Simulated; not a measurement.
Values are calculated unless marked as measured or tabulated.
Species: Fm98+. Configuration: [He] (the NIST ground configuration). Code: a radial shooting solver on a logarithmic mesh with Libxc functionals. Model: scalar-relativistic Kohn-Sham, exchange-only LDA, spin-polarised, spherical densities, point nucleus.

Radial electron density D(r) = 4 pi r^2 rho(r):

```
   r/bohr * D(r) (the largest magnitude, 128, reaches the edge; | marks zero)
0.0006681 |       *
0.0007179 |        *
0.0007777 |        *
0.0008358 |         *
0.0008982 |          *
0.0009653 |           *
 0.001037 |            *
 0.001115 |             *
 0.001198 |               *
 0.001287 |                *
 0.001384 |                 *
 0.001487 |                   *
 0.001611 |                     *
 0.001731 |                      *
  0.00186 |                        *
 0.001999 |                          *
 0.002148 |                            *
 0.002309 |                              *
 0.002481 |                                *
 0.002666 |                                  *
 0.002865 |                                    *
 0.003079 |                                      *
 0.003309 |                                        *
 0.003585 |                                          *
 0.003852 |                                            *
  0.00414 |                                              *
 0.004449 |                                                *
 0.004781 |                                                  *
 0.005138 |                                                   *
 0.005521 |                                                    *
 0.005934 |                                                     *
 0.006377 |                                                      *
 0.006853 |                                                      *
 0.007423 |                                                      *
 0.007978 |                                                     *
 0.008573 |                                                    *
 0.009213 |                                                   *
 0.009901 |                                                 *
  0.01064 |                                              *
  0.01143 |                                            *
  0.01229 |                                        *
  0.01321 |                                     *
  0.01419 |                                  *
  0.01525 |                              *
  0.01652 |                          *
  0.01775 |                      *
  0.01908 |                   *
   0.0205 |               *
  0.02204 |            *
  0.02368 |          *
  0.02545 |       *
  0.02735 |     *
  0.02939 |    *
  0.03158 |  *
  0.03421 | *
  0.03677 |*
  0.03951 |*
  0.04246 |*
  0.04563 *
  0.04904 *
```

D(r) has 1 maximum, at r = 0.00685 bohr.

The run behind this needed 0.04 s (wall time) on one thread (processor not recorded).
